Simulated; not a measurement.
C$_{2}$H (SMILES [C-]#C), charge -1, singlet, at a GFN2-xTB geometry (the acetylide anion in the gas phase).

Input for the program:
Input:
```yaml
crystal:
  periodic: [false, false, false]
  atoms:
    - {symbol: C, position_ang: [-0.00000000, -0.00000000, -0.47996454]}
    - {symbol: C, position_ang: [0.00000000, 0.00000000, 0.74605881]}
    - {symbol: H, position_ang: [-0.00000000, -0.00000000, -1.59656562]}
basis:
  gaussian:
    orbitals: cc-pVDZ
hamiltonian:
  xc: b3lyp
  dispersion: d4
total_charge: -1
```

Problem. What does this run give for the number of basis functions, total energy?

Solution. 
The number of basis functions comes out as 33. The total energy is -76.703172 Ha.

The basis cc-pVDZ has no diffuse functions, which anions need, so the total energy would change noticeably with a basis that has them.
